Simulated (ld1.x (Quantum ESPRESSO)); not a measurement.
**H PAW: all-electron and pseudo phase curves**

hydrogen, PAW, made with ld1.x (Quantum ESPRESSO) 7.5 (revPBE, non-relativistic). Core none, reference 1s0.75 (charge +0.25). Waves: 1s (bound): rcut 0.85, rcutus 0.95 bohr; 1s channel at -0.05 Ry: rcut 0.85, rcutus 0.95 bohr; 2p channel at 0.05 Ry: rcut 1.05, rcutus 1.15 bohr. Local part: all-electron potential smoothed inside 0.95 bohr (lloc = -1). Core correction: none. Augmentation charge: BG, radius 0.75 bohr.

The phase is arctan(r·u′/u) with u = r·R(r), unwrapped; energies in Ry, scanned from -3 to 5 Ry. A pole is an energy at which the radial function vanishes at the test radius. The pseudo phase is shifted by a multiple of π to meet the all-electron one at the reference energy, and phase errors are pseudo minus all-electron; the curves can meet again beyond the range given. Levels narrower than the energy grid can be missing from the lists of poles.

Question: For each channel, where are the poles, and over which energies does the pseudopotential scatter like the atom?

Answer:

```csv
channel,radius (bohr),reference energy (Ry),"poles, all-electron","poles, pseudo",unbroken range about the reference energy with phases within 0.05 rad,phase error 1 Ry above the reference energy (rad)
s,1.25,-0.70,2.48,2.48,the whole range,+0.000
p,1.25,0.05,none,none,the whole range,+0.000
```

Phases in the p channel:

| E (Ry) | all-electron | pseudo |
| --- | --- | --- |
| -3.00 | 1.175 | 1.176 |
| -2.76 | 1.165 | 1.165 |
| -2.52 | 1.154 | 1.154 |
| -2.28 | 1.142 | 1.142 |
| -2.04 | 1.129 | 1.129 |
| -1.80 | 1.115 | 1.115 |
| -1.56 | 1.099 | 1.099 |
| -1.32 | 1.082 | 1.083 |
| -1.08 | 1.064 | 1.064 |
| -0.84 | 1.044 | 1.044 |
| -0.60 | 1.022 | 1.022 |
| -0.36 | 0.997 | 0.997 |
| -0.12 | 0.970 | 0.970 |
| 0.12 | 0.939 | 0.939 |
| 0.36 | 0.905 | 0.905 |
| 0.60 | 0.866 | 0.866 |
| 0.84 | 0.821 | 0.822 |
| 1.08 | 0.771 | 0.771 |
| 1.32 | 0.712 | 0.713 |
| 1.56 | 0.645 | 0.645 |
| 1.80 | 0.567 | 0.568 |
| 2.04 | 0.477 | 0.478 |
| 2.28 | 0.373 | 0.376 |
| 2.52 | 0.256 | 0.259 |
| 2.76 | 0.125 | 0.130 |
| 3.00 | -0.016 | -0.010 |
| 3.24 | -0.164 | -0.156 |
| 3.48 | -0.312 | -0.302 |
| 3.72 | -0.453 | -0.443 |
| 3.96 | -0.584 | -0.573 |
| 4.20 | -0.702 | -0.691 |
| 4.44 | -0.806 | -0.794 |
| 4.68 | -0.896 | -0.884 |
| 4.92 | -0.975 | -0.963 |

Timing: the calculation behind this took 0.53 s on one thread (processor not recorded).
